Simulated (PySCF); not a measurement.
Os(Cp)2 (C10H10Os), SMILES [Os+2].c1cc[cH-]c1.c1cc[cH-]c1 (of its parts, which are bonded in the computed structure), neutral, multiplicity 1. Atoms are numbered in the order given.

```xyz
21

Os     0.0000     0.0000     0.0000
C      0.3766     1.1591     1.8188
C      1.2188     0.0000     1.8188
C      0.3766    -1.1591     1.8188
C     -0.9860    -0.7164     1.8188
C     -0.9860     0.7164     1.8188
H      0.7129     2.1942     1.8365
H      2.3072     0.0000     1.8365
H      0.7129    -2.1942     1.8365
H     -1.8665    -1.3561     1.8365
H     -1.8665     1.3561     1.8365
C      0.3766    -1.1591    -1.8188
C      1.2188     0.0000    -1.8188
C      0.3766     1.1591    -1.8188
C     -0.9860     0.7164    -1.8188
C     -0.9860    -0.7164    -1.8188
H      0.7129    -2.1942    -1.8365
H      2.3072     0.0000    -1.8365
H      0.7129     2.1942    -1.8365
H     -1.8665     1.3561    -1.8365
H     -1.8665    -1.3561    -1.8365
```
Charge 0, spin multiplicity 1.

Geometry: PBE0-D3(BJ)/def2-SVP. The spin state was assumed, not searched. The isomer is the one that the SMILES or the coordinates give; other isomers of the formula were not compared. The def2 effective core potentials stand for the cores of Os; spin–orbit coupling is left out.

All values below come from PySCF with r2SCAN/def2-SVP.

Symmetry labels are those of the subgroup C2v that the program uses (full group D5h).

Computed valence orbital energies around the gap with their symmetry:
```json
[
 {"orbital": "HOMO−7", "symmetry": "B2", "energy (eV)": "-9.27"},
 {"orbital": "HOMO−6", "symmetry": "B2", "energy (eV)": "-7.61"},
 {"orbital": "HOMO−5", "symmetry": "A2", "energy (eV)": "-7.61"},
 {"orbital": "HOMO−4", "symmetry": "A1", "energy (eV)": "-6.20"},
 {"orbital": "HOMO−3", "symmetry": "B1", "energy (eV)": "-6.20"},
 {"orbital": "HOMO−2", "symmetry": "A1", "energy (eV)": "-4.91"},
 {"orbital": "HOMO−1", "symmetry": "B1", "energy (eV)": "-4.91"},
 {"orbital": "HOMO", "symmetry": "A1", "energy (eV)": "-4.89"},
 {"orbital": "LUMO", "symmetry": "B2", "energy (eV)": "0.18"},
 {"orbital": "LUMO+1", "symmetry": "A2", "energy (eV)": "0.18"},
 {"orbital": "LUMO+2", "symmetry": "A2", "energy (eV)": "0.49"},
 {"orbital": "LUMO+3", "symmetry": "B2", "energy (eV)": "0.49"}
]
```
